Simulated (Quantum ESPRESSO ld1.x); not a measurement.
Values are calculated unless marked as measured or tabulated.
Q: Cf LX, configuration [Kr] 4d3. Code: ld1.x of Quantum ESPRESSO 7.5. Model: scalar-relativistic Kohn-Sham, revPBE, spin-unpolarised, spherical densities, point nucleus. Some entries of the table are withheld. Estimate them.

| orbital | occ. | eigenvalue (eV) | r(max) (bohr) |
|---|---|---|---|
| 1s | 2 | -139222 | 0.007183 |
| 2s | 2 | -29405.2 | 0.04359 |
| 2p | 6 | -24439.8 | 0.03805 |
| 3s | 2 | -9963.22 | 0.1234 |
| 3p | 6 | (1) | 0.1276 |
| 3d | 10 | (2) | 0.1043 |
| 4s | 2 | -4658.90 | 0.2626 |
| 4p | 6 | (3) | 0.2789 |
| 4d | 3 | -3749.59 | 0.2738 |

A: 
(1) 3p eigenvalue (eV): -8593.31
(2) 3d eigenvalue (eV): -7563.84
(3) 4p eigenvalue (eV): -4158.96

The run behind this took 0.76 s (wall time) on one thread of Intel Xeon at 2.6 GHz. The host was shared, so the time is rough.
